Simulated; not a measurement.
Reactions of CH5BrClNSi (`C[Si](N)(Cl)Br`).

Isolated molecules relaxed with PBE0-D4/def2-TZVP; ΔE leaves out vibrations. CBS: MP2 limit from def2 TZ/QZ plus the TZ coupled-cluster correction, frozen cores. This one scheme is used for every species. Functionals use def2-TZVPP. For Br outer-core shells are correlated without core-valence functions, which leaves a few kJ/mol of doubt a bond. Scalar relativity is left out up to krypton. Each species was taken in one conformer, which may not be the lowest.

```csv
reaction,B2PLYP (kJ/mol),ωB97X-V (kJ/mol),PBE0-D4 (kJ/mol),PBE-D4 (kJ/mol),CCSD(T)/CBS(def2) (kJ/mol)
`C[Si](N)(Cl)Br` → `CBr` + `N[Si]Cl`,276,300,300,279,296
`C[Si](N)(Cl)Br` + H–F → `N[Si](F)(Cl)Br` + CH₄,-147,-142,-132,-130,-136
`C[Si](N)(Cl)Br` + HCl → `C[Si](N)(Cl)Cl` + HBr,-7,-7,-5,-5,-3
`C[Si](N)(Cl)Br` + H–F → `C[Si](F)(Cl)Br` + NH₃,-85,-82,-75,-77,-77
`C[Si](N)(Cl)Br` + NH₃ → `C[Si](N)(N)Cl` + HBr,30,32,37,38,35
`C[Si](N)(Cl)Br` + `CO[SiH](O)[SiH3]` → `C[Si](N)([SiH3])Cl` + `CO[SiH](O)Br`,-14,-14,-15,-14,-15
`C[Si](N)(Cl)Br` + H₂O → `N[Si](O)(Cl)Br` + CH₄,-108,-103,-97,-95,-100
`C[Si](N)(Cl)Br` + NH₃ → `N[Si](N)(Cl)Br` + CH₄,-71,-68,-65,-63,-67
`C[Si](N)(Cl)Br` + `OCC[SiH3]` → `C[Si](N)(O)Cl` + `[SiH3]CCBr`,-52,-44,-41,-41,-49
`C[Si](N)(Cl)Br` + CH₃OH → `CO[Si](C)(N)Br` + HCl,-12,-11,-4,-3,-12
```

Largest T1 diagnostic: 0.013, for `N[Si]Cl`.

Wall times of runs on species here: PBE0-D4/def2-TZVP vibrational analysis (21 runs), 0.8 s to 4.1 min each. They ran on 2 to 4 threads of various AMD EPYC, Arm Neoverse and Intel Xeon processors (where recorded), plus one NVIDIA H100 GPU for one of the runs. Some shared hosts and GPUs; development build.
